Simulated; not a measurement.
The numbers below are computed, except where a source is named.
Db III, configuration [Rn] 5f14 6d2 7s0.75 7d0.25 (fractional occupations, a model configuration). Level of theory: scalar-relativistic Kohn-Sham, LDA (Slater exchange, Perdew-Wang correlation), spin-unpolarised, spherical densities, point nucleus (a radial shooting solver on a logarithmic mesh with Libxc functionals).

Radial electron density D(r) = 4 pi r^2 rho(r):

```
   r/bohr * D(r) (the largest magnitude, 214, reaches the edge; | marks zero)
0.0005655 |     *
 0.000669 |       *
0.0007913 |        *
0.0009361 |          *
 0.001107 |             *
  0.00131 |               *
 0.001537 |                  *
 0.001818 |                     *
 0.002151 |                        *
 0.002545 |                            *
  0.00301 |                               *
 0.003561 |                                  *
 0.004212 |                                     *
 0.004983 |                                       *
 0.005894 |                                        *
 0.006973 |                                        *
 0.008248 |                                       *
 0.009757 |                                     *
  0.01145 |                                   *
  0.01354 |                                  *
  0.01602 |                                   *
  0.01895 |                                      *
  0.02242 |                                            *
  0.02652 |                                                  *
  0.03137 |                                                      *
  0.03711 |                                                      *
   0.0439 |                                                  *
  0.05193 |                                             *
  0.06143 |                                           *
  0.07267 |                                              *
  0.08597 |                                                   *
   0.1009 |                                                      *
   0.1193 |                                                 *
   0.1412 |                                        *
    0.167 |                                   *
   0.1975 |                                     *
   0.2337 |                                         *
   0.2764 |                                     *
    0.327 |                          *
   0.3868 |                 *
   0.4576 |               *
   0.5413 |               *
   0.6403 |              *
   0.7575 |           *
   0.8889 |        *
    1.052 |     *
    1.244 |   *
    1.471 |  *
    1.741 | *
    2.059 |*
    2.436 *
    2.881 *
    3.408 *
    4.032 *
    4.769 *
    5.642 *
    6.621 *
    7.832 *
    9.265 *
    10.96 *
    12.96 *
```

D(r) has 5 maxima, at r = 0.00628, 0.0345, 0.0993, 0.236, 0.541 bohr, and minima at 0.0138, 0.0614, 0.171, 0.469 bohr, inside which lie 1.79, 10.66, 30.33, 63.27 electrons.

Cost: the run behind this took 0.26 s (wall time) on one thread (processor not recorded).
